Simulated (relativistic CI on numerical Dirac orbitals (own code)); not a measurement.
**Energy levels of Th⁷⁰⁺**

These numbers are calculated, not measured: Dirac-Coulomb-Breit CI, orbitals from a KLI potential per configuration, model QED (radiative potential, 1s self-energy scaled to tabulated hydrogen-like ionisation energies), unscaled Slater integrals (own radial code, finite nucleus).

CI space (outside the closed core [Ne]): 3s²3p⁶3d², 3s²3p⁵3d³, 3s3p⁶3d³, 3s²3p⁶3d4s, 3s²3p⁶3d4p, 3s²3p⁶3d4d, 3s²3p⁵3d²4s, 3s²3p⁶3d4f, 3s²3p⁵3d²4p, 3s²3p⁵3d²4d, 3s²3p⁶4s², 3s3p⁶3d²4s, 3s²3p⁶4s4p, 3p⁶3d³4p, 3s3p⁶3d²4p, 3s²3p⁶3d5s, 3s²3p⁶3d5d, 3s²3p⁶3d5g, 3p⁶3d⁴, 3p⁵3d⁵, 3p⁵3d⁴4s, 3p⁶3d³4s, 3p⁵3d³4s², 3s²3p⁶4s4d, 3s²3p⁵4s²4d, 3s²3p⁶4p², 3s²3p⁵4s4p², 3s3p⁶3d4s², 3s3p⁶4s²4p, 3s3p⁶4s²4d. Double excitations out of closed p, d and f shells are left out; levels of such configurations are missing from the list, as are those of other unlisted configurations, and high levels can miss mixing partners. These lack a partner that the ground configuration has and come out too high: 3s²3p⁵3d²4p, 3s²3p⁵3d²4d.

The lowest level is 3s²3p⁶3d² ³F2, with 70 % of that term; Hund's rules for 3s²3p⁶3d² give ³F with J = 2, in agreement.

```
No.  Configuration  Term  J   E (eV)    %  Lifetime (s)         jj configuration (%)
  1      3s²3p⁶3d²    ³F  2    0.000   70                              3d3/2^2 (100)
  2      3s²3p⁶3d²    ³P  0   32.323   65      2.71e-02                3d3/2^2 (100)
  3      3s²3p⁶3d²    ³F  3  184.515  100      1.71e-08            3d3/2 3d5/2 (100)
  4      3s²3p⁶3d²    ³P  2  198.160   50      3.68e-08            3d3/2 3d5/2 (100)
  5      3s²3p⁶3d²    ¹G  4  202.444   75      3.35e-05            3d3/2 3d5/2 (100)
  6      3s²3p⁶3d²    ³P  1  205.405  100      2.83e-08            3d3/2 3d5/2 (100)
  7     3p⁵3d³(2D)   ³D°  2  355.370   28      5.24e-11         3p3/2^3 3d3/2^3 (99)
  8     3p⁵3d³(4F)   ⁵D°  1  364.055   24      3.21e-11         3p3/2^3 3d3/2^3 (97)
  9     3p⁵3d³(2D)   ³P°  0  367.757   50      2.78e-08         3p3/2^3 3d3/2^3 (99)
 10     3p⁵3d³(2D)   ³F°  3  368.363   26      1.17e-10         3p3/2^3 3d3/2^3 (99)
 11      3s²3p⁶3d²    ³F  4  379.298   75      1.32e-08                3d5/2^2 (100)
 12      3s²3p⁶3d²    ¹D  2  391.255   47      1.28e-08                3d5/2^2 (100)
 13      3s²3p⁶3d²    ¹S  0  423.223   65      1.01e-08                3d5/2^2 (100)
 14     3p⁵3d³(4F)   ⁵F°  3  527.279   38      7.16e-11   3p3/2^3 3d3/2^2 3d5/2 (99)
 15     3p⁵3d³(4F)   ⁵G°  4  534.545   34      1.35e-10   3p3/2^3 3d3/2^2 3d5/2 (99)
 16     3p⁵3d³(4P)   ⁵S°  2  536.861   24      6.58e-11   3p3/2^3 3d3/2^2 3d5/2 (99)
 17     3p⁵3d³(4F)   ⁵D°  2  541.763   41      2.40e-11   3p3/2^3 3d3/2^2 3d5/2 (98)
 18     3p⁵3d³(4F)   ⁵D°  1  543.275   40      3.25e-11   3p3/2^3 3d3/2^2 3d5/2 (99)
 19     3p⁵3d³(2G)   ³H°  6  543.992   42      2.98e-02  3p3/2^3 3d3/2^2 3d5/2 (100)
 20     3p⁵3d³(2F)   ³G°  5  544.648   33      5.62e-11   3p3/2^3 3d3/2^2 3d5/2 (99)
 21     3p⁵3d³(4F)   ³G°  3  546.508   42      6.22e-11   3p3/2^3 3d3/2^2 3d5/2 (99)
 22     3p⁵3d³(4F)   ⁵D°  0  546.616   41      6.22e-11   3p3/2^3 3d3/2^2 3d5/2 (98)
 23     3p⁵3d³(2G)   ³F°  4  547.229   28      5.35e-11   3p3/2^3 3d3/2^2 3d5/2 (99)
 24     3p⁵3d³(4F)   ³G°  4  555.225   37      1.67e-10   3p3/2^3 3d3/2^2 3d5/2 (99)
 25     3p⁵3d³(4P)   ³D°  2  558.011   34      6.43e-11   3p3/2^3 3d3/2^2 3d5/2 (99)
 26     3p⁵3d³(2P)   ³S°  1  559.323   32      2.24e-11   3p3/2^3 3d3/2^2 3d5/2 (99)
 27     3p⁵3d³(2G)   ³G°  3  560.041   26      3.66e-11   3p3/2^3 3d3/2^2 3d5/2 (98)
 28     3p⁵3d³(2G)   ¹H°  5  565.150   32      1.51e-10   3p3/2^3 3d3/2^2 3d5/2 (99)
 29     3p⁵3d³(2D)   ³F°  4  583.078   45      1.54e-10   3p3/2^3 3d3/2^2 3d5/2 (98)
 30     3p⁵3d³(2D)   ³P°  2  588.433   28      3.20e-12   3p3/2^3 3d3/2^2 3d5/2 (99)
 31     3p⁵3d³(4P)   ³D°  1  598.913   45      3.86e-13   3p3/2^3 3d3/2^2 3d5/2 (98)
 32     3p⁵3d³(2H)   ³G°  3  599.164   42      4.81e-13   3p3/2^3 3d3/2^2 3d5/2 (98)
 33     3p⁵3d³(2G)   ³F°  2  602.272   48      3.80e-13   3p3/2^3 3d3/2^2 3d5/2 (99)
 34     3p⁵3d³(2D)   ³D°  3  603.699   33      1.02e-12   3p3/2^3 3d3/2^2 3d5/2 (99)
 35     3p⁵3d³(2F)   ³D°  1  637.103   37      3.04e-13   3p3/2^3 3d3/2^2 3d5/2 (98)
 36     3p⁵3d³(4F)   ⁵F°  4  714.286   33      2.11e-10   3p3/2^3 3d3/2 3d5/2^2 (99)
 37     3p⁵3d³(4F)   ⁵G°  5  719.697   48      4.14e-11   3p3/2^3 3d3/2 3d5/2^2 (99)
 38      3s²3p⁵3d³   ³D°  2  723.692   31      9.54e-11  3p3/2^3 3d3/2 3d5/2^2 (100)
 39     3p⁵3d³(4F)   ⁵G°  6  724.244   48      1.75e-08   3p3/2^3 3d3/2 3d5/2^2 (99)
 40     3p⁵3d³(2H)   ³I°  7  732.608  100      4.76e-08  3p3/2^3 3d3/2 3d5/2^2 (100)
 41     3p⁵3d³(4F)   ³G°  5  734.705   36      5.67e-11   3p3/2^3 3d3/2 3d5/2^2 (99)
 42     3p⁵3d³(2H)   ³G°  3  734.812   24      6.97e-12   3p3/2^3 3d3/2 3d5/2^2 (99)
 43     3p⁵3d³(2D)   ³F°  4  735.924   29      2.04e-11   3p3/2^3 3d3/2 3d5/2^2 (99)
 44     3p⁵3d³(2D)   ³P°  1  736.218   60      3.19e-11   3p3/2^3 3d3/2 3d5/2^2 (99)
 45     3p⁵3d³(2P)   ³D°  2  736.878   32      5.35e-12   3p3/2^3 3d3/2 3d5/2^2 (99)
```

Energies count from the lowest computed level; ° marks odd parity; lifetimes are radiative, by E1, M1, E2, M2, E3 decay to levels of this space only. Percentages are summed over parent terms; the parents shown are those of the largest component, closed shells are left out there. Filled j subshells are mostly left out of the jj labels.

The mean weight of the leading LS term, summed over parents, in these 45 levels is 45 %, and that of the leading jj configuration (from the same eigenvectors) 99 %, so jj coupling describes them better and the LS labels are nominal.

At this charge energies of transitions that change n are usually good to better than 1 %, and those within a shell (Δn = 0) to a few per cent.

LS names give the leading component of a level, which can be under half, so a name can repeat, a term be missing and a line seem to break the LS rules.

Cost: the calculation behind this took 2.9 s on one thread of Intel Xeon Platinum 8375C (Ice Lake). The host was shared, so the time is rough.
